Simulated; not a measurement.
Results of a calculation; reference values are marked as such.
The ytterbium ion Yb4+, 66 electrons, occupied as [Kr] 4d10 4f12 5p6 5f2 (not the ground configuration). Level of theory: scalar-relativistic Kohn-Sham, PBEsol, spin-unpolarised, spherical densities, finite nucleus; Fermi nuclear charge, rms radius 5.3108 fm (a radial shooting solver on a logarithmic mesh with Libxc functionals).

Unscreened Slater integrals over Kohn-Sham orbitals (cm^-1).

\begin{tabular}{lr}
integral & value \\ \hline
F0(5f,5f) & 65093 \\
F2(5f,5f) & 34500 \\
F4(5f,5f) & 22916 \\
F6(5f,5f) & 16920 \\
F0(5f,4f) & 86237 \\
F2(5f,4f) & 12278 \\
F4(5f,4f) & 5021.0 \\
F6(5f,4f) & 3121.7 \\
G0(5f,4f) & 4572.5 \\
G2(5f,4f) & 4663.5 \\
G4(5f,4f) & 3380.1 \\
G6(5f,4f) & 2554.7 \\
F0(5f,5p) & 81618 \\
F2(5f,5p) & 24011 \\
G2(5f,5p) & 10709 \\
G4(5f,5p) & 7403.6 \\
F0(5f,4d) & 87190 \\
F2(5f,4d) & 10071 \\
F4(5f,4d) & 4035.0 \\
G1(5f,4d) & 4713.7 \\
G3(5f,4d) & 3476.8 \\
G5(5f,4d) & 2601.4 \\
F0(4f,4f) & 298570 \\
F2(4f,4f) & 143280 \\
F4(4f,4f) & 90150 \\
F6(4f,4f) & 64925 \\
F0(4f,5p) & 184720 \\
F2(4f,5p) & 62586 \\
G2(4f,5p) & 29402 \\
G4(4f,5p) & 23562 \\
F0(4f,4d) & 323120 \\
F2(4f,4d) & 156230 \\
F4(4f,4d) & 99990 \\
G1(4f,4d) & 182790 \\
G3(4f,4d) & 115560 \\
G5(4f,4d) & 81914 \\
F0(5p,5p) & 153240 \\
F2(5p,5p) & 83352 \\
F0(5p,4d) & 190600 \\
F2(5p,4d) & 54937 \\
G1(5p,4d) & 15334 \\
G3(5p,4d) & 15080 \\
F0(4d,4d) & 355280 \\
F2(4d,4d) & 180500 \\
F4(4d,4d) & 120810 \\
\end{tabular}

Derived for the open shells (J is the average intra-shell exchange parameter used in DFT+U). 4f: F4/F2 = 0.629, F6/F2 = 0.453, J = (286 F2 + 195 F4 + 250 F6)/6435 = 11620 cm^-1. 5f: F4/F2 = 0.664, F6/F2 = 0.490, J = (286 F2 + 195 F4 + 250 F6)/6435 = 2885 cm^-1.

Time and hardware: the run behind this took 0.18 s of wall time on one thread of Arm Neoverse N1. The host was shared with other jobs, which can slow a run.
